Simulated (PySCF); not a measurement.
Solvent effects on NMR parameters

Numbering as in the mapped SMILES `[CH3:1][Si:2]([CH3:3])([Cl:4])[Si:5]([CH3:6])([Cl:7])[Cl:8]`. Hydrogens are named by the atom that carries them.

GIAO PBE0/pcSseg-1 in PySCF 2.14 on one PBE0-D3(BJ)/def2-SVP conformer, non-relativistic, equivalent nuclei averaged. Solvents enter as an IEF-PCM continuum (benzene with ε = 2.3, chloroform with ε = 4.7, tetrahydrofuran with ε = 7.4) around the gas-phase geometry. Shifts are referred to TMS computed in the same medium.

Gas phase, δ in ppm: C6 6.5, C1/C3 1.2, Si5 48.9, Si2 26.3, H(C6) 0.81, H(C1)/H(C3) 0.54. Dipole moment 1.99 D.

Question: How does each δ change in the continuum?

Answer: 
```tsv
atoms	environment	Δδ, benzene	Δδ, chloroform	Δδ, tetrahydrofuran
C6	methyl carbon bonded to Si	+0.5	+0.7	+0.8
C1/C3	methyl carbon bonded to Si	+0.3	+0.4	+0.5
Si5	silicon bonded to C, 2 Cl, Si	+1.8	+2.7	+3.1
Si2	silicon bonded to 2 C, Cl, Si	+2.0	+3.0	+3.4
H(C6)	hydrogen on a methyl carbon bonded to Si	+0.09	+0.13	+0.15
H(C1)/H(C3)	hydrogen on a methyl carbon bonded to Si	+0.06	+0.09	+0.11
```

Changes are relative to the gas phase. The dipole moment becomes 2.27 D in benzene, 2.46 D in chloroform, 2.54 D in tetrahydrofuran.

Question: Which nuclei move most (in ppm), and what does the model miss?

Answer: Si2 (silicon bonded to 2 C, Cl, Si, +3.4 ppm) in tetrahydrofuran. A continuum only polarises the solute; specific hydrogen bonds, the anisotropy of aromatic solvents and changes of geometry or conformer are outside it.

Run times: 4 timed runs behind this (PBE0/pcSseg-1 NMR shielding; inputs of 17 atoms) needed 36 to 58 s of wall time each, on one thread of Intel Xeon 6975P-C (where recorded). Some hosts were shared with other jobs, which can slow a run.
